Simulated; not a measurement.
The geometry has C3v symmetry (within 0.05 Å) and had no frequency check at the DFT level, so a distortion to lower symmetry isn't ruled out.

Cartesian coordinates (Å):
```xyz
34

Ga     2.1212    -0.8251    -0.8194
As     0.6163    -2.1281     0.6216
As     0.6218     0.6179    -2.1275
As     3.4154     0.7347     0.7313
Ga    -0.7693    -3.7726    -0.7766
Ga    -0.7743    -0.7687    -3.7729
Ga    -0.8266    -0.8195     2.1203
Ga    -0.8202     2.1225    -0.8248
Ga     2.3026     2.3018     2.3033
As    -2.0482    -2.0481    -2.0494
As    -2.1293     0.6229     0.6164
As     0.7343     0.7298     3.4141
As     0.7382     3.4148     0.7288
Ga    -3.7728    -0.7774    -0.7684
H      3.2249    -1.6216    -1.6132
H      1.5480    -2.8986     1.5576
H      1.5572     1.5502    -2.8979
H      4.4381    -0.0306     1.5684
H      4.4192     1.5824    -0.0473
H      0.2953    -4.4920    -1.6971
H     -1.6895    -4.5040     0.2800
H      0.2833    -1.6884    -4.5034
H     -1.6947     0.2955    -4.4930
H     -1.6238    -1.6129     3.2237
H     -1.6123     3.2272    -1.6216
H      3.2090     3.2087     3.2118
H     -2.9312    -2.9310    -2.9331
H     -2.9007     1.5573     1.5488
H     -0.0305     1.5662     4.4378
H      1.5813    -0.0506     4.4170
H     -0.0265     4.4406     1.5626
H      1.5893     4.4154    -0.0501
H     -4.5088     0.2768    -1.6876
H     -4.4879    -1.7000     0.2974
```
Charge 0, multiplicity 1.

Task: What is the computed HOMO–LUMO gap, HOMO, total energy, vertical ionisation energy (Delta-SCF), LUMO and dipole moment (PBE-D3(BJ)/def2-SVP)?

Result: 
```json
{
  "HOMO–LUMO gap": "3.64 eV",
  "HOMO": "-5.78 eV",
  "total_energy": "-792651.59 eV",
  "vertical ionisation energy (Delta-SCF)": "7.62 eV",
  "LUMO": "-2.14 eV",
  "dipole_moment": "10.69 D"
}
```
